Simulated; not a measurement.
**One elementary step**

Start structure (SiH5OF3, closed shell), relaxed at PBE0-D4/def2-TZVP:

Si1  (-1.035, 0.580, -0.553)
H2  (-1.080, -0.439, 0.523)
F3  (-0.053, 1.774, -0.172)
F4  (-2.488, 1.238, -0.469)
H5  (-0.889, 0.136, -1.943)
H6  (1.485, -0.850, 0.230)
O7  (1.198, -0.619, -0.662)
H8  (0.066, -0.771, 1.932)
F9  (0.936, -1.038, 2.117)
H10  (1.860, -0.011, -1.002)
(Å)

The step: SiH₂F₂ ([F][SiH2][F]) + H₂O + HF → SiH₂OF₂ ([OH][SiH]([F])[F]) + HF + H₂; bonds formed: Si1–O7, H2–H8, H6–F9; bonds broken: Si1–H2, H6–O7, H8–F9. Basis: def2-TZVPP and def2-QZVPP; cores frozen in the correlated methods. Extrapolation: Hartree–Fock as exp(−7.88 √X), correlation as X^−2.97. Energies below are by CCSD(T) at an estimated basis limit (MP2 extrapolated from triple and quadruple zeta, plus CCSD(T) − MP2 in triple zeta).

What are the electronic barrier and the energy of the step, from the start structure to the end structure? (An estimate is asked for; the value comes from the calculation.)

The calculation gives: Barrier 0.985 eV; step energy -1.022 eV (downhill); reverse barrier, their difference, 2.007 eV. Barrier and step energy count from the start structure, the reverse barrier from the end structure.

The saddle point: One imaginary mode of 946i cm⁻¹.
| pair | start (Å) | saddle (Å) | end (Å) |
| --- | --- | --- | --- |
| Si1–O7 | 2.54 | 1.77 | 1.63 |
| H2–H8 | 1.85 | 1.02 | 0.75 |
| H6–F9 | 1.97 | 1.28 | 0.94 |
| Si1–H2 | 1.48 | 1.69 | 3.47 |
| H6–O7 | 0.97 | 1.08 | 1.73 |
| H8–F9 | 0.93 | 1.13 | 2.64 |

Zero-point energy (harmonic, PBE0-D4): ZPE is 1.615 eV at the start and 1.561 eV at the saddle, so the barrier goes from 0.985 to 0.931 eV.

T1 diagnostic: at most 0.012.

Labels in which every atom is bracketed show which atoms are joined, not bond orders.

For scale, one of the runs: CCSD(T)/def2-TZVPP, 236 basis functions, launched by `dft run in.yaml --threads 8 --pin off --events-out ev --progress --plain --max-ram 19148MiB`. The run took 22 s on 8 CPU threads of an Intel Xeon 6975P-C (shared host), with 5.3 GiB of host memory at its peak.
